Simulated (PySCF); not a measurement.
Molecule: `O=[N+]([O-])c1cccs1`, C$_{4}$H$_{3}$NO$_{2}$S.

Cartesian coordinates in Å; atom numbers follow the order of the lines, from 1:
```xyz
11

O     2.4305    1.4727   -0.7981
N     2.0089    0.3488   -0.6134
O     2.6365   -0.6782   -0.7465
C     0.6376    0.2338   -0.2030
C    -0.0356   -0.9279    0.0781
C    -1.3751   -0.6589    0.4495
C    -1.6621    0.6865    0.4317
S    -0.3224    1.6494   -0.0252
H     0.4360   -1.9077    0.0133
H    -2.1029   -1.4247    0.7190
H    -2.6114    1.1657    0.6703
```

Geometry PBE0-D3(BJ)/def2-SVP throughout; GIAO in PySCF 2.14, gas phase, one conformer, non-relativistic; equivalent atoms averaged; basis pcSseg-1.

For orientation, BHandHLYP gives these absolute shieldings σ: O1/O3 -303.3, N2 -155.9, C4 19.6, C7 37.6, C6 51.9, C5 46.9, H9 23.32, H11 24.02, H10 24.40 ppm.

A run gave: O1/O3 -285.9, N2 -122.4, C4 20.9, C7 42.5, C6 52.1, C5 49.9, H9 23.35, H11 24.01, H10 24.24 ppm (absolute shieldings σ).

Which functional was used in that run?
A. LDA
B. BP86
C. mPW1PW91
D. B97-2

## Answers

C. O1/O3 tells them apart best: mPW1PW91 gives -285.9, B97-2 gives -273.9, LDA gives -272.7, BP86 gives -263.6 ppm.

Time and hardware: 5 timed runs behind this (inputs of 11 atoms) took 13 to 20 s of wall time each (median 14 s), on one thread of Arm Neoverse V2. Of these: B97-2/pcSseg-1 NMR shielding, 13 s; BP86/pcSseg-1 NMR shielding, 20 s. This isn't a like-for-like benchmark. The hosts were shared with other jobs, which can slow a run.
